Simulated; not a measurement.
Reaction (substitution at a C–C bond): `N#C/C=C/F` + `[SiH3]S` → `N#CS[SiH3]` + `C=CF`

Computed with an electronic-structure code on PBE0-D4/def2-TZVP structures; ΔE is electronic, products minus reactants. CCSD(T)/CBS adds triple-zeta CCSD(T) − MP2 to the extrapolated MP2 energy (def2 sets, frozen cores). DFT in def2-TZVPP.

```json
{"level": "PBE", "ΔE (kcal/mol)": "6.7"}
{"level": "MP2/def2-QZVPP", "ΔE (kcal/mol)": "5.9"}
```

What does CCSD(T)/CBS give? (An estimate is asked.)

The program gave: +6.3 kcal/mol. The listed levels differ from it by 0.4, -0.4 kcal/mol.

Largest T1 diagnostic among the species: 0.014.

In def2-TZVPP, CCSD(T) changes the Hartree–Fock value by −2.1 kcal/mol (the triples alone add −0.5 kcal/mol) and MP2 changes it by −2.7 kcal/mol. At CCSD(T), def2-SVP lies +2.8 kcal/mol from the extrapolated value and def2-TZVPP +0.3 kcal/mol. From PBE to PBE0 (25 % exact exchange), in def2-TZVPP and without D4, ΔE moves by +0.7 kcal/mol.

CCSD(T)/CBS has its own doubt, a few kJ/mol and more with outer-core shells, so smaller differences from it don't rank the levels.

Wall-clock times of runs on species here (6 to 7 atoms): CCSD(T)/def2-SVP single point (4 runs), 0.45 to 1.4 s each; PBE0-D4/def2-TZVP vibrational analysis (4 runs), 28 to 98 s each. They ran on 2 threads of AMD EPYC 9R45 or Intel Xeon Platinum 8488C (where recorded). Some hosts were shared, so the times are rough. The program was a development build.
